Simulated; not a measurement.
## Ligand exchange: C3H8BCl + C2H6CdO → C3H9BO + C2H5CdCl

Species: C3H8BCl `CC(C)BCl`, singlet; C2H6CdO `C[CH2][Cd][OH]`, singlet; C3H9BO `CC(C)BO`, singlet; C2H5CdCl `C[CH2][Cd][Cl]`, singlet. The partners trade Cl for OH: B–Cl and Cd–OH bonds give way to B–OH and Cd–Cl.

Shapes, held fixed at every level: PBE0-D4/def2-TZVP. Flexible molecules stand in one conformer, not always the lowest. Programs: an electronic-structure code. The zero-point and thermal change to 298 K, harmonic and unscaled (PBE0-D4/def2-TZVP), is +6.3 kJ/mol.

| level | kind | ΔH(298 K) (kJ/mol) | less CCSD(T)/def2-TZVPP |
| --- | --- | --- | --- |
| HF/def2-TZVPP | Hartree–Fock | -187.1 | -35.8 |
| wB97M-V/def2-TZVPP | range-separated hybrid | -157.5 | -6.2 |
| wB97X-V/def2-TZVPP | range-separated hybrid | -154.9 | -3.6 |
| MP2/def2-SVP | perturbation theory | -166.0 | -14.7 |
| CCSD(T)/def2-SVP | coupled cluster or CI | -167.4 | -16.1 |
| CCSD/def2-SVP | coupled cluster or CI | -170.6 | -19.3 |
| CCSD(T)/def2-TZVPP | coupled cluster or CI | -151.3 | 0.0 |

The highest level, CCSD(T)/def2-TZVPP, gives ΔH(298 K) = -151.3 kJ/mol; the levels span -187.1 to -151.3. The column of differences is taken from that level and isn't an error. No measured value is set beside it here. For atoms past krypton def2 sets carry core potentials with scalar relativity. Outer-core shells of Cd are correlated, in sets that cover them unevenly. CCSD(T)/def2-TZVPP lies outside the range of all other levels here, so it shouldn't be taken on trust.

Timing: 20 timed runs behind this (inputs of 9 to 14 atoms) took 5.5 s to 4.3 min of wall time each (median 13 s), on 4 threads of Arm Neoverse V1 or Arm Neoverse V2. For example: CCSD(T)/def2-SVP single point (4 runs), 6.5 to 8.5 s each; CCSD(T)/def2-TZVPP single point (4 runs), 3 to 4.3 min each. Each time covers all that its run computed. The hosts were shared with other jobs. The program was a development build.
